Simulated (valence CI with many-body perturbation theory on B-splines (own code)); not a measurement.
**E1 line list for Rn71+**

Calculated by valence CI with perturbative core correlation (CI+MBPT): five valence electrons over a frozen Dirac-Fock core [Ne], a basis of 9 s, 9 p, 8 d, 6 f, 3 g, 1 h functions for each j, with the one-electron correlation potential Σ1, the two-electron term Σ2, the three-electron term Σ3, Breit, model QED; selected CI, second order for the rest (own B-spline code, finite nucleus).

No measured spectrum was set against this ion. As an estimate, large intervals hold to a few tenths of a per cent, small ones and those within an open d or f shell to about a per cent. Among the levels kept, up to 620 cm⁻¹ of a level comes from second order outside the variational space, and about a tenth of that is noise between levels of different J, which matters for small intervals.

Lines 101 to 150 of 213 in falling wavelength, among levels below 1533.6 eV, chosen from the strongest by gf and those to the six lowest levels. Wavelengths and rates use the calculated energies. Electric multipoles are in the length gauge, E1 and E2 with the static RPA response of the core. Weak lines are less certain than strong ones. Lines between different terms over intervals too small for the method are left out, as are lines whose strength nearly cancels. The highest levels of a list are the least certain.

Levels are named by their leading jj configuration (3d3/2^4 stands for four electrons in 3d with j = 3/2), which in mixed levels can hold well under half, so a name can repeat and another be missing. Letters in brackets count levels of one name in rising energy.

| λ vac (nm) | Upper | Lower | A (s⁻¹) | S (a.u.) with core polarisation | S without |
| --- | --- | --- | --- | --- | --- |
| 3.238 | (3s 3p1/2^2 3p3/2 3d5/2) J=7/2 [b] | (3s^2 3p1/2 3p3/2 3d3/2) J=5/2 [b] | 1.36e+10 | 1.83e-03 | 1.85e-03 |
| 2.936 | (3s^2 3p1/2 3p3/2 3d5/2) J=3/2 [a] | (3s^2 3p1/2 3p3/2^2) J=1/2 | 4.22e+09 | 2.11e-04 | 2.13e-04 |
| 2.920 | (3s^2 3p1/2 3p3/2 3d5/2) J=7/2 [a] | (3s^2 3p1/2 3p3/2^2) J=5/2 | 2.13e+09 | 2.09e-04 | 2.11e-04 |
| 2.857 | (3s 3p1/2^2 3p3/2 3d5/2) J=3/2 [a] | (3s 3p1/2^2 3p3/2^2) J=1/2 | 4.01e+10 | 1.85e-03 | 1.86e-03 |
| 2.822 | (3s 3p1/2^2 3p3/2 3d5/2) J=3/2 [a] | (3s 3p1/2^2 3p3/2^2) J=3/2 | 1.65e+11 | 7.33e-03 | 7.41e-03 |
| 2.810 | (3s^2 3p1/2 3p3/2 3d5/2) J=3/2 [a] | (3s^2 3p1/2 3p3/2^2) J=5/2 | 4.66e+10 | 2.04e-03 | 2.06e-03 |
| 2.800 | (3s^2 3p1/2 3p3/2^2) J=3/2 | (3s^2 3p1/2^2 3d3/2) J=3/2 | 1.66e+04 | 7.20e-10 | 6.14e-10 |
| 2.785 | (3s^2 3p1/2 3p3/2 3d5/2) J=5/2 [a] | (3s^2 3p1/2 3p3/2^2) J=5/2 | 2.38e+11 | 1.52e-02 | 1.54e-02 |
| 2.784 | (3s 3p1/2^2 3p3/2 3d5/2) J=5/2 [b] | (3s^2 3p1/2 3p3/2 3d3/2) J=3/2 [a] | 2.81e+10 | 1.80e-03 | 1.81e-03 |
| 2.771 | (3s^2 3p1/2 3d3/2 3d5/2) J=7/2 [a] | (3s^2 3p1/2 3p3/2 3d3/2) J=7/2 | 1.27e+11 | 1.06e-02 | 1.07e-02 |
| 2.748 | (3s 3p1/2^2 3p3/2 3d5/2) J=5/2 [b] | (3s^2 3p1/2 3p3/2 3d3/2) J=5/2 [a] | 2.16e+10 | 1.33e-03 | 1.34e-03 |
| 2.743 | (3s^2 3p1/2 3d3/2 3d5/2) J=5/2 [b] | (3s^2 3p1/2 3p3/2 3d3/2) J=3/2 [b] | 5.15e+11 | 3.15e-02 | 3.18e-02 |
| 2.739 | (3s^2 3p1/2 3d3/2 3d5/2) J=5/2 [a] | (3s^2 3p1/2 3p3/2 3d3/2) J=7/2 | 3.43e+10 | 2.09e-03 | 2.11e-03 |
| 2.726 | (3s^2 3p1/2 3p3/2 3d5/2) J=3/2 [a] | (3s^2 3p1/2 3p3/2^2) J=3/2 | 3.72e+11 | 1.49e-02 | 1.50e-02 |
| 2.716 | (3s^2 3p1/2 3p3/2^2) J=5/2 | (3s^2 3p1/2^2 3d3/2) J=3/2 | 1.30e+09 | 7.72e-05 | 7.82e-05 |
| 2.703 | (3s 3p1/2^2 3p3/2 3d5/2) J=5/2 [a] | (3s 3p1/2^2 3p3/2^2) J=5/2 | 3.98e+11 | 2.32e-02 | 2.35e-02 |
| 2.702 | (3s^2 3p1/2 3p3/2 3d5/2) J=5/2 [a] | (3s^2 3p1/2 3p3/2^2) J=3/2 | 1.40e+11 | 8.18e-03 | 8.27e-03 |
| 2.701 | (3s^2 3p1/2^2 3d5/2) J=5/2 | (3s^2 3p1/2^2 3p3/2) J=3/2 | 5.59e+11 | 3.26e-02 | 3.30e-02 |
| 2.687 | (3s^2 3p1/2 3d3/2 3d5/2) J=5/2 [a] | (3s^2 3p1/2 3p3/2 3d3/2) J=3/2 [a] | 3.80e+11 | 2.18e-02 | 2.20e-02 |
| 2.687 | (3s 3p1/2^2 3p3/2 3d5/2) J=1/2 | (3s 3p1/2^2 3p3/2^2) J=1/2 | 6.03e+11 | 1.15e-02 | 1.17e-02 |
| 2.686 | (3s^2 3p1/2 3p3/2 3d5/2) J=3/2 [b] | (3s^2 3p1/2 3p3/2^2) J=1/2 | 5.75e+11 | 2.20e-02 | 2.22e-02 |
| 2.684 | (3s^2 3p1/2 3d3/2 3d5/2) J=7/2 [a] | (3s^2 3p1/2 3p3/2 3d3/2) J=5/2 [a] | 4.78e+11 | 3.65e-02 | 3.69e-02 |
| 2.676 | (3s^2 3p1/2 3d3/2 3d5/2) J=3/2 [b] | (3s^2 3p1/2 3p3/2 3d3/2) J=3/2 [b] | 1.41e+11 | 5.34e-03 | 5.40e-03 |
| 2.673 | (3s^2 3p1/2 3d3/2 3d5/2) J=9/2 | (3s^2 3p1/2 3p3/2 3d3/2) J=7/2 | 6.11e+11 | 5.76e-02 | 5.82e-02 |
| 2.663 | (3s^2 3p1/2 3p3/2 3d5/2) J=1/2 | (3s^2 3p1/2 3p3/2^2) J=1/2 | 8.08e+11 | 1.51e-02 | 1.52e-02 |
| 2.660 | (3s^2 3p1/2 3d3/2 3d5/2) J=3/2 [b] | (3s^2 3p1/2 3p3/2 3d3/2) J=1/2 [b] | 4.47e+11 | 1.66e-02 | 1.68e-02 |
| 2.659 | (3s^2 3p1/2 3p3/2 3d5/2) J=5/2 [b] | (3s^2 3p1/2 3p3/2^2) J=5/2 | 2.42e+11 | 1.35e-02 | 1.36e-02 |
| 2.656 | (3s 3p1/2^2 3p3/2 3d5/2) J=1/2 | (3s 3p1/2^2 3p3/2^2) J=3/2 | 4.68e+10 | 8.65e-04 | 8.74e-04 |
| 2.655 | (3s 3p1/2^2 3p3/2 3d5/2) J=7/2 [a] | (3s 3p1/2^2 3p3/2^2) J=5/2 | 6.13e+11 | 4.53e-02 | 4.58e-02 |
| 2.654 | (3s^2 3p1/2 3d3/2 3d5/2) J=5/2 [a] | (3s^2 3p1/2 3p3/2 3d3/2) J=5/2 [a] | 2.82e+11 | 1.56e-02 | 1.58e-02 |
| 2.650 | (3s 3p1/2^2 3p3/2 3d5/2) J=3/2 [b] | (3s 3p1/2^2 3p3/2^2) J=1/2 | 4.65e+11 | 1.71e-02 | 1.73e-02 |
| 2.646 | (3s^2 3p1/2 3d3/2 3d5/2) J=3/2 [a] | (3s^2 3p1/2 3p3/2 3d3/2) J=3/2 [a] | 4.00e+11 | 1.46e-02 | 1.48e-02 |
| 2.641 | (3s^2 3p1/2 3d3/2 3d5/2) J=5/2 [b] | (3s^2 3p1/2 3p3/2 3d3/2) J=5/2 [b] | 7.46e+10 | 4.07e-03 | 4.11e-03 |
| 2.640 | (3s^2 3p1/2 3d3/2 3d5/2) J=3/2 [a] | (3s^2 3p1/2 3p3/2 3d3/2) J=1/2 [a] | 2.55e+11 | 9.28e-03 | 9.38e-03 |
| 2.639 | (3s^2 3p1/2 3p3/2 3d5/2) J=7/2 [b] | (3s^2 3p1/2 3p3/2^2) J=5/2 | 1.02e+12 | 7.42e-02 | 7.50e-02 |
| 2.638 | (3s 3p1/2^2 3p3/2 3d5/2) J=5/2 [b] | (3s 3p1/2^2 3p3/2^2) J=3/2 | 8.67e+11 | 4.72e-02 | 4.77e-02 |
| 2.628 | (3s 3p1/2^2 3p3/2 3d5/2) J=3/2 [a] | (3s 3p1/2^2 3p3/2^2) J=5/2 | 1.01e+11 | 3.64e-03 | 3.68e-03 |
| 2.626 | (3s^2 3p1/2 3d3/2 3d5/2) J=1/2 | (3s^2 3p1/2 3p3/2 3d3/2) J=3/2 [a] | 1.67e+11 | 2.99e-03 | 3.02e-03 |
| 2.620 | (3s^2 3p1/2 3d3/2 3d5/2) J=7/2 [b] | (3s^2 3p1/2 3p3/2 3d3/2) J=5/2 [b] | 6.92e+11 | 4.92e-02 | 4.97e-02 |
| 2.620 | (3s^2 3p1/2 3d3/2 3d5/2) J=1/2 | (3s^2 3p1/2 3p3/2 3d3/2) J=1/2 [a] | 6.37e+11 | 1.13e-02 | 1.14e-02 |
| 2.620 | (3s 3p1/2^2 3p3/2 3d5/2) J=3/2 [b] | (3s 3p1/2^2 3p3/2^2) J=3/2 | 6.93e+10 | 2.46e-03 | 2.49e-03 |
| 2.614 | (3s^2 3p1/2 3d3/2 3d5/2) J=3/2 [a] | (3s^2 3p1/2 3p3/2 3d3/2) J=5/2 [a] | 9.44e+10 | 3.33e-03 | 3.36e-03 |
| 2.608 | (3s^2 3p1/2 3p3/2^2) J=1/2 | (3s^2 3p1/2^2 3d3/2) J=3/2 | 5.81e+07 | 1.02e-06 | 1.03e-06 |
| 2.583 | (3s^2 3p1/2 3p3/2 3d5/2) J=5/2 [b] | (3s^2 3p1/2 3p3/2^2) J=3/2 | 1.13e+12 | 5.74e-02 | 5.80e-02 |
| 2.580 | (3s^2 3p1/2 3p3/2 3d5/2) J=3/2 [b] | (3s^2 3p1/2 3p3/2^2) J=5/2 | 1.10e+11 | 3.73e-03 | 3.77e-03 |
| 2.551 | (3s 3p1/2^2 3p3/2 3d5/2) J=7/2 [b] | (3s 3p1/2^2 3p3/2^2) J=5/2 | 3.23e+11 | 2.12e-02 | 2.14e-02 |
| 2.515 | (3s^2 3p1/2 3d3/2 3d5/2) J=3/2 [a] | (3s 3p1/2^2 3p3/2^2) J=3/2 | 4.55e+10 | 1.43e-03 | 1.44e-03 |
| 2.509 | (3s^2 3p1/2 3p3/2 3d5/2) J=3/2 [b] | (3s^2 3p1/2 3p3/2^2) J=3/2 | 1.30e+07 | 4.06e-07 | 4.06e-07 |
| 2.489 | (3s^2 3p1/2 3p3/2 3d5/2) J=1/2 | (3s^2 3p1/2 3p3/2^2) J=3/2 | 1.03e+11 | 1.57e-03 | 1.59e-03 |
| 2.468 | (3s 3p1/2^2 3p3/2 3d5/2) J=5/2 [b] | (3s 3p1/2^2 3p3/2^2) J=5/2 | 3.95e+10 | 1.76e-03 | 1.78e-03 |

Timing: the run behind this took 3 min of wall time on one thread of AMD EPYC 7R43 (Zen 3). The host was shared with other jobs, which can slow a run.
